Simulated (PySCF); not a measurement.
# Spin-rotation constants: `InChI=1S/C2H8SSi/c1-3-2-4/h2H2,1,4H3`

Molfile (atoms numbered from 1):
```
C2H8SSi
     RDKit          3D

 12 11  0  0  0  0  0  0  0  0999 V2000
    2.2961    0.3271    0.2623 C   0  0  0  0  0  0  0  0  0  0  0  0
    0.7954   -0.0574    1.2125 S   0  0  0  0  0  0  0  0  0  0  0  0
   -0.4235    0.0020   -0.1364 C   0  0  0  0  0  0  0  0  0  0  0  0
   -2.1697   -0.3693    0.5308 Si  0  0  0  0  0  4  0  0  0  0  0  0
    2.1974    1.3100   -0.1914 H   0  0  0  0  0  0  0  0  0  0  0  0
    2.4478   -0.4325   -0.5004 H   0  0  0  0  0  0  0  0  0  0  0  0
    3.1232    0.3214    0.9643 H   0  0  0  0  0  0  0  0  0  0  0  0
   -0.1210   -0.7300   -0.8849 H   0  0  0  0  0  0  0  0  0  0  0  0
   -0.3722    0.9951   -0.5820 H   0  0  0  0  0  0  0  0  0  0  0  0
   -2.5201    0.6392    1.5279 H   0  0  0  0  0  0  0  0  0  0  0  0
   -2.1787   -1.7091    1.1126 H   0  0  0  0  0  0  0  0  0  0  0  0
   -3.0736   -0.2971   -0.6207 H   0  0  0  0  0  0  0  0  0  0  0  0
  1  2  1  0
  2  3  1  0
  3  4  1  0
  1  5  1  0
  1  6  1  0
  1  7  1  0
  3  8  1  0
  3  9  1  0
  4 10  1  0
  4 11  1  0
  4 12  1  0
M  END
```

Theory: GIAO PBE0/pcSseg-1 magnetisability, rotational g tensor and spin-rotation constants, non-relativistic, gas phase in PySCF. Geometry: GFN2-xTB.

(1) Give the nuclear spin-rotation constants along the inertial axes (H = +C I·J) beside the isotropic shieldings.

(2) How do the rotational constants and the g tensor change when H5, H6, H7, H8, H9, H10, H11, H12 are replaced by deuterium?

Answers

(1) Rotational constants 14.6726, 1.8827, 1.7388 GHz. A star marks the isotopologue with that one atom substituted, in its own axes.
| atom | isotope | Caa (kHz) | Cbb (kHz) | Ccc (kHz) | mean (kHz) | σ (ppm) |
| --- | --- | --- | --- | --- | --- | --- |
| H5 | 1H | -1.526 | -0.120 | -0.032 | -0.559 | 29.5 |
| H6 | 1H | -1.526 | -0.119 | -0.033 | -0.559 | 29.5 |
| H7 | 1H | -0.368 | -0.102 | -0.194 | -0.222 | 29.7 |
| H8 | 1H | -1.405 | -0.135 | -0.049 | -0.530 | 29.9 |
| H9 | 1H | -1.405 | -0.135 | -0.049 | -0.530 | 29.9 |
| H10 | 1H | -1.362 | -0.097 | -0.009 | -0.489 | 27.8 |
| H11 | 1H | -1.362 | -0.097 | -0.008 | -0.489 | 27.8 |
| H12 | 1H | -0.598 | -0.021 | -0.163 | -0.261 | 27.6 |
| C1 | 13C* | 1.985 | 0.282 | 0.302 | 0.856 | 160.0 |
| S2 | 33S* | 1.878 | 0.496 | 0.494 | 0.956 | 567.5 |
| C3 | 13C* | 2.116 | 0.246 | 0.272 | 0.878 | 167.2 |
| Si4 | 29Si* | -7.524 | -1.054 | -0.956 | -3.178 | 423.1 |

For the geometry as given, no vibrational averaging.

(2) Constants 10.3028, 1.5959, 1.4807 GHz; g -0.0413, -0.0058, -0.0072, against -0.0578, -0.0069, -0.0084 before.

The PySCF run behind this (12 atoms in its input) took 28 s of wall time on one thread of Intel Xeon Platinum 8259CL, with a peak memory of 0.57 GiB. The host was shared with other jobs, which can slow a run.
